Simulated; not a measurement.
Consider the ligand exchange at a Zn–C bond: `O=C[CH2][ZnH]` + `NCF` → `FC[NH][ZnH]` + acetaldehyde.

Calculated with an electronic-structure code (gas phase, PBE0-D4/def2-TZVP geometries, no zero-point term in ΔE). CCSD(T)/CBS adds triple-zeta CCSD(T) − MP2 to the extrapolated MP2 energy (def2 sets, frozen cores). This one scheme is used for every species. DFT in def2-TZVPP. B3LYP here is the variant with VWN-RPA as its local correlation; programs differ in this. Scalar relativity is left out up to krypton. One conformer a species, not always the lowest.

Is it downhill or uphill in electronic energy at CCSD(T)/CBS, and by how much? (Estimate.)

The calculation gave: Downhill: ΔE = -4.8 kcal/mol.

What do these levels give: PBE-D4, B3LYP-D4, ωB97M-V, B2PLYP, r2SCAN, PBE0, HF/def2-TZVPP, SCS-MP2/def2-TZVPP, CCSD(T)/def2-TZVPP, HF/def2-QZVPP, MP2/def2-QZVPP, CCSD/CBS(def2)? (An estimate is asked.)

The calculation gave: PBE-D4 -2.8, B3LYP-D4 -4.1, ωB97M-V -4.1, B2PLYP -4.7, r2SCAN -3.5, PBE0 -2.9, HF/def2-TZVPP -5.3, SCS-MP2/def2-TZVPP -5.4, CCSD(T)/def2-TZVPP -4.8, HF/def2-QZVPP -5.7, MP2/def2-QZVPP -4.7, CCSD/CBS(def2) -5.1 kcal/mol.

Largest T1 diagnostic among the species: 0.016.

Wall-clock times of runs on species here (7 to 8 atoms): PBE-D4/def2-TZVPP single point (4 runs), 0.8 to 1.1 s each; PBE0-D4/def2-TZVP vibrational analysis (2 runs), 21 to 32 s each. They ran on 2 to 4 threads of various AMD EPYC, Arm Neoverse and Intel Xeon processors. The hosts were shared with other jobs. The program was a development build.
